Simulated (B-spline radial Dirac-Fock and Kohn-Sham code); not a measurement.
## Form factor and incoherent scattering function of Pm²⁸⁺

System: Pm²⁸⁺, [Ar] 3d10 4s2 4p3.

The computed values come from an atomic code on a B-spline grid: Dirac-Fock densities. f₀ is the Fourier transform of the spherical electron density, S the Waller-Hartree incoherent function, and s = sin θ/λ. The electron scattering factor follows from the Mott-Bethe formula f_e = 0.023934 Å⁻¹·(Z − f₀)/s².

```
s (Å⁻¹)      f₀       S  f_e (Å)
      0  33.000   0.000        –
   0.09  32.824   0.185   83.254
   0.11  32.738   0.275   55.902
   0.13  32.636   0.382   40.170
   0.16  32.452   0.573   26.691
    0.2  32.151   0.880   17.262
   0.24  31.792   1.241   12.137
    0.3  31.152   1.868    7.938
   0.36  30.406   2.575    5.650
   0.44  29.279   3.595    3.922
   0.53  27.881   4.789    2.822
   0.65  25.907   6.365    1.988
   0.79  23.598   8.095    1.434
   0.96  20.968   9.998    1.040
   1.17  18.124  12.091    0.750
   1.43  15.199  14.372    0.536
   1.74  12.355  16.734    0.385
   2.12   9.612  19.205    0.274
   2.59   7.285  21.723    0.192
   3.15   5.754  24.054    0.133
   3.83   4.806  26.125    0.092
   4.67   3.966  27.926    0.063
   5.69   3.034  29.391    0.043
```

f₀ starts at the number of electrons, 33, and has fallen to half at s ≈ 1.31 Å⁻¹. The sum of ⟨r²⟩ over the electrons is 2.957 bohr². For an ion f_e diverges as s goes to zero, because of the net charge.
